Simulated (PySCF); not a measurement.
Cost against size for one kind of job: PBE0-D3(BJ)/def2-SVP geometry optimisation, gas phase, def2 core potentials past Kr (PySCF); work: geometry optimisation from a GFN2-xTB start shaken at random. Hardware: an AMD EPYC with one thread, no GPU (shared host). The host was shared with other jobs, so the times are rough. Peak memory is the resident size of the whole Python process, interpreter and libraries included.

```csv
species (SMILES),atoms,electrons,basis functions,SCF cycles,gradient evaluations,wall time,peak memory
[H][Sn]([H])([CH3])[N](C)CC,19,94,161,56,8,?,?
[H][Sn]([H])([CH3])[NH]C(C)C,19,94,161,69,10,5.6 min,0.67 GiB
[H][Sn]([H])([H])[N](CC)CC,19,94,161,49,7,3.5 min,0.66 GiB
C[NH][Sn]([CH3])([CH3])[CH3],19,94,161,54,8,4.3 min,0.66 GiB
C[O][Sn]([Cl])([O]C)[O]C,17,118,173,118,17,?,?
[O+]#[C-]->[Ru+2]1234(<-[C-]#[O+])(<-[C-]#[O+])<-[cH]5[cH]->1[cH]->2[cH-]->3[cH]->45,17,120,210,119,15,19 min,1.1 GiB
```

Estimate the withheld figures.

`[H][Sn]([H])([CH3])[N](C)CC`: 4.7 min, 0.66 GiB; `C[O][Sn]([Cl])([O]C)[O]C`: 12 min, 0.72 GiB.

Which species took longest, and how many times the shortest run?

`[O+]#[C-]->[Ru+2]1234(<-[C-]#[O+])(<-[C-]#[O+])<-[cH]5[cH]->1[cH]->2[cH-]->3[cH]->45`, at 19 min: about 5.4 times the shortest (3.5 min).
